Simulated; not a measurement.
A set of 12 reactions (substitution), with CCSD(T)/CBS values in kJ/mol:

```json
{"reaction": "`O=CB(S)Cl` + `C=CN[SiH3]` → `C=CN([SiH3])C=O` + `SBCl`", "ΔE": "-53.8"}
{"reaction": "`CBCN` + H–F → `CBCF` + NH₃", "ΔE": "13.6"}
{"reaction": "`C[B](C)[GeH3]` + `NBF` → `CNBF` + `C[BH][GeH3]`", "ΔE": "86.4"}
{"reaction": "`CNCOC` + `C=N` → `C=NCNC` + CH₃OH", "ΔE": "-10.6"}
{"reaction": "`OC([SiH3])S` + `[AsH3]` → `OC([SiH3])[AsH2]` + H₂S", "ΔE": "-22.2"}
{"reaction": "`OC(S)O[SiH3]` + CH₃OH → `COC(O)S` + `O[SiH3]`", "ΔE": "-13.1"}
{"reaction": "`OC1=C[SiH]1Cl` + NH₃ → `NC1=C[SiH]1Cl` + H₂O", "ΔE": "-33.0"}
{"reaction": "`CC(Cl)I` + `CC(O)Cl` → `COC(C)Cl` + `ClCI`", "ΔE": "52.2"}
{"reaction": "`NC=C=O` + H₂S → `O=C=CS` + NH₃", "ΔE": "-46.4"}
{"reaction": "`C[Si]O` + `O=C(O)O` → `COC(=O)O` + `O[SiH]`", "ΔE": "91.1"}
{"reaction": "`C=CCCCCCCCCCC` + `N=C=CO` → `CCN=C=CO` + `C=CCCCCCCCC`", "ΔE": "19.7"}
{"reaction": "`C[CH](C)[AlH][OH]` + `[NH]=[Nb]([F])([F])[F]` → `C[N]=[Nb]([F])([F])[F]` + `C[CH2][AlH][OH]`", "ΔE": "-2.1"}
```

Program: an electronic-structure code. Geometries: PBE0-D4/def2-TZVP. ΔE: electronic, gas phase. CBS: MP2 limit from def2 TZ/QZ plus the TZ coupled-cluster correction, frozen cores. This one scheme is used for every species. Functionals use def2-TZVPP. B3LYP here is the variant with VWN-RPA as its local correlation; programs differ in this. Elements past krypton have def2 core potentials. For As, Ge, I, Nb outer-core shells are correlated without core-valence functions, which leaves a few kJ/mol of doubt a bond. Scalar relativity is left out up to krypton. One conformer a species, not always the lowest.

Q: Give the mean, mean absolute and largest difference (level minus CCSD(T)/CBS, kJ/mol) for: r2SCAN-D4, ωB97X-V, ωB97M-V, B2PLYP, B3LYP, HF/def2-TZVPP, MP2/def2-TZVPP, SCS-MP2/def2-TZVPP, CCSD(T)/def2-TZVPP, HF/def2-QZVPP, MP2/def2-QZVPP, SCS-MP2/def2-QZVPP, HF/CBS(def2), CCSD/CBS(def2). (Estimate.)

A: The calculation gave: 
```
             level  mean  mean absolute  largest
         r2SCAN-D4  -1.1            3.7    -11.7
           ωB97X-V  -1.2            4.3    -10.7
           ωB97M-V   0.5            2.8     -9.1
            B2PLYP  -2.8            4.3    -10.4
             B3LYP  -3.6            6.9    -17.1
     HF/def2-TZVPP  -4.8            8.3    -18.9
    MP2/def2-TZVPP  -1.1            3.6     -6.7
SCS-MP2/def2-TZVPP  -2.3            2.7     -7.0
CCSD(T)/def2-TZVPP  -0.5            2.1      4.3
     HF/def2-QZVPP  -5.0            8.3    -18.5
    MP2/def2-QZVPP  -0.8            4.4     -6.9
SCS-MP2/def2-QZVPP  -2.0            2.0     -7.0
      HF/CBS(def2)  -5.0            8.3    -18.5
    CCSD/CBS(def2)  -0.1            0.8      2.0
```

The largest T1 diagnostic in the set is 0.021, for `[NH]=[Nb]([F])([F])[F]` (customary mark 0.02).

CCSD(T)/CBS is a level of theory with its own doubt, and the functionals carry their triple-zeta basis error, so these figures describe this set and don't rank the functionals.

Wall times of runs on species here (2 to 36 atoms): PBE0-D4/def2-TZVPP single point (44 runs), 0.15 to 12 s each on 2 to 11 threads, plus one NVIDIA H100 GPU for 2 of the runs; wB97X-V/def2-TZVPP single point (44 runs), 0.4 to 17 s each on 2 to 11 threads, plus one NVIDIA H100 GPU for 2 of the runs; wB97M-V/def2-TZVPP single point (44 runs), 0.55 to 24 s each on 2 to 11 threads, plus one NVIDIA H100 GPU for 2 of the runs; CCSD(T)/def2-QZVPP single point (14 runs), 0.75 s to 5.5 min each on 2 to 4 threads, plus one NVIDIA H100 GPU for 4 of the runs; MP2/def2-QZVPP single point (30 runs), 4.3 to 44 s each on 2 to 11 threads, plus one NVIDIA H100 GPU for 2 of the runs; PBE0-D4/def2-TZVP vibrational analysis (35 runs), 0.8 s to 5.6 min each on 2 to 4 threads, plus one NVIDIA H100 GPU for one of the runs. They ran on various AMD EPYC, Arm Neoverse and Intel Xeon processors (where recorded). Some hosts and some GPUs were shared with other jobs. The program was a development build.
